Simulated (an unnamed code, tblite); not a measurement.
Cost and result up the ladder for W(C6H5OMe)2 (C14H16O2W) (33 atoms). Total charge 0; singlet. Geometry: PBE-D4/def2-SVP.

Cartesian coordinates in Å:
```
W 0.0140 0.1063 0.0641
C -1.8092 -0.9795 1.0680
O -3.0357 -1.2845 0.5504
C -3.9625 -0.2281 0.3763
C -0.7677 -1.9160 0.7946
C 0.5531 -1.7113 1.3336
C 0.8020 -0.5604 2.1428
C -0.1986 0.4372 2.3150
C -1.5093 0.2579 1.7330
H -4.8227 -0.6506 -0.1774
H -3.5144 0.6022 -0.2165
H -4.3304 0.1757 1.3467
H -1.0066 -2.8075 0.1963
H 1.3384 -2.4652 1.1734
H 1.8136 -0.3847 2.5415
H 0.0217 1.3506 2.8891
H -2.2905 1.0093 1.9160
C 1.6998 0.1514 -1.5689
O 2.7772 -0.6717 -1.7334
C 3.8620 -0.5305 -0.8342
C 0.4741 -0.3061 -2.1388
C -0.7119 0.5089 -2.0612
C -0.6410 1.7773 -1.4073
C 0.5448 2.1815 -0.7317
C 1.7208 1.3420 -0.7655
H 4.5558 -1.3674 -1.0422
H 3.5149 -0.5933 0.2228
H 4.4101 0.4279 -0.9802
H 0.4675 -1.2725 -2.6640
H -1.6399 0.1829 -2.5544
H -1.5473 2.3977 -1.3248
H 0.5710 3.1329 -0.1781
H 2.6470 1.6878 -0.2850
```

The unnamed code on 2 threads of AMD EPYC 7R13 on a shared host and a share (18 GiB) of an NVIDIA H100 80GB HBM3. Times are rough, summed over both states, and most runs start from the orbitals of an earlier one. ωB97X-V/def2-TZVP serves as the yardstick here, not as an exact answer. The other state is a triplet at its own geometry.

In the def2 sets W takes a core potential; there is no spin–orbit coupling. The xTB rows come from tblite. B3LYP takes the VWN-RPA correlation. Single mean-field runs in def2-TZVP are fitted with def2-universal-jkfit.

xTB has no spin-polarisation term.

```csv
level,functions,wall time,triplet − singlet (eV),difference from ωB97X-V/def2-TZVP (eV)
GFN1-xTB,105,–,1.31,-0.14
GFN2-xTB,89,–,1.97,0.52
B3LYP-D4/def2-TZVP,632,14 s,1.46,0.01
PBE-D4/def2-TZVP,632,17 s,1.45,0.00
PBE0-D4/def2-TZVP (with forces),632,22 s,1.45,0.00
r2SCAN-D4/def2-TZVP,632,26 s,1.40,-0.04
ωB97X-V/def2-TZVP,632,28 s,1.45,0.00
revPBE-D4/def2-TZVP (with forces),632,32 s,1.43,-0.01
```
